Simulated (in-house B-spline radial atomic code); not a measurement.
Configurations of the nobelium ion No⁷⁺, with energies counted from [Rn] 5f9. All numbers are computed (Dirac-Hartree-Fock, average of configuration; Fermi nucleus of rms radius 5.89892 fm) with an all-electron radial atomic-structure program (B-spline basis), not measured. Energies include first-order Breit, QED and recoil terms.

Occupations are held fixed; configurations that lie above the ionisation limit could autoionise.

```tsv
configuration	E - E(ref) (eV)	highest orbital	its <r> (bohr)
[Xe] 4f14 5d10 5f9 6s2 6p5 6d1	44.802	6d5/2	1.751
[Rn] 5f8 5g1	84.468	5g7/2	3.078
[Xe] 4f14 5d10 5f9 6s2 6p5 9s1	99.513	9s1/2	5.698
[Rn] 5f8 10d1	104.89	10d5/2	10.05
[Xe] 4f14 5d9 5f9 5g1 6s2 6p6	241.1	5g7/2	3.066
[Xe] 4f14 5d9 5f9 6s2 6p6 6g1	251.75	6g7/2	4.877
[Xe] 4f14 5d9 5f9 6s2 6p6 9p1	251.75	9p3/2	6.44
```

Q: Order these further configurations by energy, lowest first.
A. [Xe] 4f14 5d9 5f9 6s2 6p6 10g1
B. [Xe] 4f14 5d9 5f10 6s2 6p6
C. [Xe] 4f14 5d9 5f9 6s2 6p6 10p1
D. [Rn] 5f8 9d1
E. [Xe] 4f14 5d9 5f9 6s2 6p6 9g1

A: D (99.492 eV), B (155.8 eV), C (258.78 eV), E (265.99 eV), A (268.19 eV).

Q: How far above the reference does [Xe] 4f14 5d10 5f9 6s2 6p5 6g1 lie?

A: 102.95 eV; its least bound orbital is 6g7/2 with <r> = 4.949 bohr.

Q: How far above the reference does [Xe] 4f14 5d9 5f9 6s2 6p6 10s1 lie?

A: 256.69 eV; its least bound orbital is 10s1/2 with <r> = 7.923 bohr.

Q: How far above the reference does [Xe] 4f14 5d10 5f9 6s2 6p5 8d1 lie?

A: 98.548 eV; its least bound orbital is 8d5/2 with <r> = 5.221 bohr.

Timing: 16 timed runs behind this needed 1.8 to 3.9 s of wall time each (median 3.1 s), on one thread (processor not recorded).
